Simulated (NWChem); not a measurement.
```
                SMILES    formula       geometry optimised at
-  -------------------  ---------  --------------------------
A      N[Si](Cl)(Cl)Cl   SiNH2Cl3               PBE0/def2-SVP
B  O[Si@@H](Cl)[SiH2]F  Si2H4OClF         PBE-D3(BJ)/def2-SVP
C     [TiH2]([Cl])[Cl]    TiH2Cl2  B3LYP/6-31G* (spherical d)
D           COc1ccccc1      C7H8O               PBE0/def2-SVP
```

Q: Rank by dipole moment, lowest first, as NWChem gives it at PBE0/3-21G. Flexible species stand in one conformer each, which need not be the lowest.

A: C (0.97 D), D (1.50 D), B (1.83 D), A (3.71 D)
